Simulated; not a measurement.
Reactions of `OC[SiH](S)Cl`.

Gas-phase electronic energies from the program, PBE0-D4/def2-TZVP geometries. CCSD(T)/CBS adds triple-zeta CCSD(T) − MP2 to the extrapolated MP2 energy (def2 sets, frozen cores). This one scheme is used for every species. Functionals use def2-TZVPP. B3LYP here is the variant with VWN-RPA as its local correlation; programs differ in this. def2 core potentials past Kr. For Sn outer-core shells are correlated without core-valence functions, which leaves a few kJ/mol of doubt a bond. One conformer a species, not always the lowest.

| reaction | CCSD/CBS(def2) (kJ/mol) | ωB97M-V (kJ/mol) | r2SCAN-D4 (kJ/mol) | B3LYP-D4 (kJ/mol) | CCSD(T)/CBS(def2) (kJ/mol) |
| --- | --- | --- | --- | --- | --- |
| `OC[SiH](S)Cl` + `[CH3][SnH2][SiH2]O` → `OC[SiH](O)S` + `[CH3][SnH2][SiH2]Cl` | -15 | -16 | -17 | -15 | -15 |
| `OC[SiH](S)Cl` + `BN` → `BNCO` + `S[SiH2]Cl` | 28 | 31 | 29 | 30 | 29 |
| `OC[SiH](S)Cl` + CH₃OH → `COCO` + `S[SiH2]Cl` | 23 | 22 | 19 | 21 | 24 |
| `OC[SiH](S)Cl` + `C[SiH](F)[SiH2]O` → `O[SiH2][SiH](S)Cl` + `C[SiH](F)CO` | -9 | -10 | -12 | -11 | -10 |
| `OC[SiH](S)Cl` + `O[SiH3]` → `[SiH3]O[SiH](S)Cl` + CH₃OH | -134 | -127 | -129 | -133 | -131 |
| `OC[SiH](S)Cl` + H₂O → `O[SiH](S)Cl` + CH₃OH | -113 | -111 | -115 | -113 | -110 |

Largest T1 diagnostic: 0.012, for `BN`.

Wall times of runs on species here (3 to 12 atoms): PBE0-D4/def2-TZVPP single point (16 runs), 0.2 to 9.1 s each on 2 to 4 threads; CCSD(T)/def2-TZVPP single point (16 runs), 0.3 s to 7.3 min each on 2 to 4 threads, plus one NVIDIA H100 GPU for one of the runs. They ran on various AMD EPYC, Arm Neoverse and Intel Xeon processors (where recorded). Some hosts and some GPUs were shared with other jobs. The program was a development build.
